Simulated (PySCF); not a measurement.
**What settings do to a single point of [WO3(CN)]−**

The sound run of [WO3(CN)]− (singlet) uses PySCF 2.14.0, RKS PBE, W def2-SVP with ECP60, O def2-SVP, C def2-SVP, N def2-SVP; non-relativistic Hamiltonian with scalar-relativistic core potentials where named; density fitting; no spin-orbit coupling, grid (50, 194), threshold 1e-8 Eh and 55 cycles, at the relaxed geometry:

```xyz
6

W     0.1094   -0.1094    0.1094
O     1.1105    0.9385    1.1105
O    -0.9385   -1.1105    1.1105
O     1.1105   -1.1105   -0.9385
C    -1.1364    1.1364   -1.1364
N    -1.8165    1.8165   -1.8165
```

There W1 has a Mulliken charge of 0.76 e and the dipole about the centre of mass is 0.99 D. Each run below changes one thing and starts from free metal ions and neutral atoms unless it says otherwise; with 55 cycles, smearing, a level shift and second-order steps follow where DIIS fails, and their cycles count. Energy shifts count from the sound run.

```
                                                       change    outcome  cycles  energy shift (eV)  largest force component (eV/Å)  charge on W1 (e)  dipole about the centre of mass (D)
                          spin (2S) set to 1, limit 68 cycles    refused       –                  –                               –                 –                                    –
start from a density of up to 30 smeared cycles (not counted)  converged       8             0.0000                            0.01              0.76                                 0.99
```

One further run converged with energy shift (eV) 3.66, largest force component (eV/Å) 5.77, charge on W1 (e) 0.81, dipole about the centre of mass (D) 1.34. Which change was it?
A. all coordinates × 1.12
B. charge changed by +5, spin kept, limit 99 cycles
C. threshold 0.0001

A.

And the other changes listed?


| change | outcome | cycles | energy shift (eV) | largest force component (eV/Å) | charge on W1 (e) | dipole about the centre of mass (D) |
| --- | --- | --- | --- | --- | --- | --- |
| charge changed by +5, spin kept, limit 99 cycles | refused | – | – | – | – | – |
| threshold 0.0001 | converged | 10 | 0.0001 | 0.00 | 0.76 | 0.97 |

Forces carry noise of the integration grid, about 0.01 to 0.03 eV/Å.

Timing: 5 of the runs behind this (PySCF; inputs of 6 atoms) took 5.7 to 63 s of wall time each (median 9.3 s), on 2 threads of Intel Xeon at 2.7 GHz. The hosts were shared with other jobs, which can slow a run.
